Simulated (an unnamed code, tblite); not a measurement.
Removing and adding an electron: AlH2(NCS) (CH₂AlNS). Charge 0, multiplicity 1. Geometry: r2SCAN-D4/def2-TZVP. The unnamed code, gas phase; energy differences of separate SCF runs; the oxidised species was run as a doublet alone; the reduced species was run as a doublet alone.

```xyz
6

Al   -0.695   -0.462   -1.011
H    -1.930   -1.376   -0.669
H    -0.220   -0.062   -2.457
N     0.243    0.181    0.358
C     0.882    0.591    1.283
S     1.720    1.129    2.496
```

The xTB rows come from tblite. Correlated methods freeze 12 core orbitals.

```
               level  −HOMO (eV)  vertical IE (eV)  −LUMO (eV)  vertical EA (eV)  HOMO–LUMO gap (eV)  IE − EA (eV)                                     remarks
            GFN2-xTB       11.18             13.99        7.30              4.34                3.89          9.65                                           –
       HF/def2-TZVPP           –              8.32           –                 –                   –             –  spin-contaminated (⟨S²⟩ 0.93) (+1 doublet)
    PBE-D4/def2-TZVP        6.28              9.22        2.77                 –                3.51             –                                           –
   PBE-D4/def2-TZVPD        6.31                 –        2.80              0.71                3.52             –                HOMO above zero (-1 doublet)
 r2SCAN-D4/def2-TZVP        6.54              9.33        2.48                 –                4.06             –                                           –
r2SCAN-D4/def2-TZVPD        6.55                 –        2.49              0.72                4.06             –                HOMO above zero (-1 doublet)
  PBE0-D4/def2-TZVPD        7.41                 –        2.05              0.65                5.36             –                HOMO above zero (-1 doublet)
     CCSD/def2-TZVPD           –                 –           –              0.38                   –             –                                           –
```

Q: Estimate the rows for GFN1-xTB, HF/def2-TZVPD, PBE0-D4/def2-TZVP, MP2/def2-TZVPD, CCSD/def2-TZVPP, CCSD(T)/def2-TZVPD, CCSD(T)/def2-TZVPP.

A: 
```json
{"level": "GFN1-xTB", "−HOMO (eV)": "10.75", "vertical IE (eV)": "14.34", "−LUMO (eV)": "6.49", "vertical EA (eV)": "3.55", "HOMO–LUMO gap (eV)": "4.27", "IE − EA (eV)": "10.78", "remarks": "–"}
{"level": "HF/def2-TZVPD", "−HOMO (eV)": "–", "vertical IE (eV)": "–", "−LUMO (eV)": "–", "vertical EA (eV)": "-0.16", "HOMO–LUMO gap (eV)": "–", "IE − EA (eV)": "–", "remarks": "–"}
{"level": "PBE0-D4/def2-TZVP", "−HOMO (eV)": "7.39", "vertical IE (eV)": "9.44", "−LUMO (eV)": "2.03", "vertical EA (eV)": "–", "HOMO–LUMO gap (eV)": "5.36", "IE − EA (eV)": "–", "remarks": "–"}
{"level": "MP2/def2-TZVPD", "−HOMO (eV)": "–", "vertical IE (eV)": "–", "−LUMO (eV)": "–", "vertical EA (eV)": "0.28", "HOMO–LUMO gap (eV)": "–", "IE − EA (eV)": "–", "remarks": "–"}
{"level": "CCSD/def2-TZVPP", "−HOMO (eV)": "–", "vertical IE (eV)": "9.36", "−LUMO (eV)": "–", "vertical EA (eV)": "–", "HOMO–LUMO gap (eV)": "–", "IE − EA (eV)": "–", "remarks": "spin-contaminated (⟨S²⟩ 0.93) (+1 doublet)"}
{"level": "CCSD(T)/def2-TZVPD", "−HOMO (eV)": "–", "vertical IE (eV)": "–", "−LUMO (eV)": "–", "vertical EA (eV)": "0.42", "HOMO–LUMO gap (eV)": "–", "IE − EA (eV)": "–", "remarks": "–"}
{"level": "CCSD(T)/def2-TZVPP", "−HOMO (eV)": "–", "vertical IE (eV)": "9.47", "−LUMO (eV)": "–", "vertical EA (eV)": "–", "HOMO–LUMO gap (eV)": "–", "IE − EA (eV)": "–", "remarks": "spin-contaminated (⟨S²⟩ 0.93) (+1 doublet)"}
```

Run but left out: MP2/def2-TZVPP (charge +1 doublet: ⟨S²⟩ 0.93, where a pure state has 0.75).   A HOMO above zero means that the electron is unbound at that level or that self-interaction error raises the level; the energy of removing that electron tells which. Raw xTB energy differences between charge states are shifted by several eV; the methods need an empirical correction for them. A negative affinity means that the extra electron isn't bound; its size then hangs on the basis.

Cost (inputs of 6 atoms), wall time on Arm Neoverse V1: PBE-D4/def2-TZVPD single point in the unnamed code (2 runs), 1.6 to 2.9 s each on 4 threads; PBE0-D4/def2-TZVPD single point in the unnamed code (2 runs), 1.9 to 3.8 s each on 4 threads; r2SCAN-D4/def2-TZVP single point in the unnamed code (2 runs), 2.2 to 4.4 s each on 4 threads; r2SCAN-D4/def2-TZVPD single point in the unnamed code (2 runs), 3.1 to 6 s each on 4 threads; CCSD(T)/def2-TZVPD single point in the unnamed code (2 runs), 19 s to 5.5 min each on 4 threads. Each time covers all that its run computed. The hosts were shared, so the times are rough. The unnamed code was a development build.
